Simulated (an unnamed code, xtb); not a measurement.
One start relaxed at several levels (xtb for GFN2-xTB, else the unnamed code in def2-TZVP with def2 ECPs; the unnamed code runs unrestricted): HfHCl2, start shape: pyramidal, angles summing to 284°.

```xyz
4

Hf     0.3022     0.7678     0.5907
H     -0.1259     1.3360    -1.3354
Cl    -2.0137    -0.7025     0.9035
Cl     1.8374    -1.4013    -0.1587
```
Charge 0, spin multiplicity 2.

Bonds are judged by distance (1.2 times the sum of covalent radii, 1.32 for bridging hydrogen, 1.5 where pieces are held stiffly; atoms across a flat four-ring of two O, N, S or halogen bridges, and doubly bridged s-block atoms, are not joined).

The multiplicity alone is fixed; the levels may sit in different spatial states.

```tsv
level	first stationary point	lowering from it (kcal/mol)	final structure	point group	Cl–Hf bonds (Å)	Hf–H bonds (Å)	lowest mode (cm⁻¹)	rough cost (core-s, shared machine)
GFN2-xTB	minimum	0.0	same bonds, pyramidal, angles summing to 287°	Cs	2.560	2.118	73	-
B3LYP (VWN5)-D3(BJ)	minimum	0.0	(withheld)	(withheld)	(withheld)	(withheld)	77	200
```

Q: Estimate the withheld B3LYP (VWN5)-D3(BJ) entries.

A: 
- B3LYP (VWN5)-D3(BJ), final structure: same bonds, trigonal planar
- B3LYP (VWN5)-D3(BJ), point group: C2v
- B3LYP (VWN5)-D3(BJ), Cl–Hf bonds (Å): 2.348
- B3LYP (VWN5)-D3(BJ), Hf–H bonds (Å): 1.856

Spin–orbit coupling is left out, which matters for heavy atoms. The multiplicity was held at 2; other spin states were not compared, and one may lie lower.
GFN2-xTB: This xTB method has no spin polarisation; the multiplicity only sets the occupations.
B3LYP (VWN5)-D3(BJ): At the end point <S²> = 0.75.
